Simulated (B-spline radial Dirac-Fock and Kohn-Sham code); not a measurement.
**Bh⁺: photoemission with 33 eV photons**

System: Bh⁺ in the configuration [Rn] 5f14 6d4 7s2 (predicted ground configuration).

These are calculated numbers from a radial B-spline solver; the model is a relativistic central-field model (Hartree-Slater potential of the initial state, Latter tail, multipole expansion of the photon field, Dirac-Fock thresholds). The asymmetry parameter β is from the dipole term alone. Kinetic energies are from the vacuum level. Open shells are spread statistically over j, without multiplet splitting.

```
subshell  electrons  binding (eV)  kinetic (eV)  σ (kb)     β
   6d3/2        1.6         17.51         15.49    6220  0.50
   6d5/2        2.4         15.98         17.02       ?     ?
      7s          2         16.69         16.31     536  0.41
```

Q: What are σ and β for 6d5/2?

A: σ = 8160 kb, the largest of all subshells and 55 % of the total, and β = 0.70.

At such low photon energies correlation between channels can change these cross sections by tens of per cent.
